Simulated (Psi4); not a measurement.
Input for Psi4:
```
memory 2 GB

molecule mol {
0 1
  O    -1.142575   -0.769390   -0.031828
  B    -0.007709   -0.039318   -0.003470
  O    -0.114141    1.322248    0.130271
  O     1.170413   -0.704769   -0.109794
  H    -1.934467   -0.238642    0.047600
  H     0.696614    1.827563    0.148980
  H     2.205751   -0.018732   -0.082017
}

set basis sto-3g
set reference rks

energy('m06-2x')
print_variables()
```

Problem. Predict the number of basis functions from M06-2X/STO-3G run with Psi4.

Solution. 23

Problem. Estimate the total energy that M06-2X/STO-3G returns for this input.

Solution. -248.9464 Eh
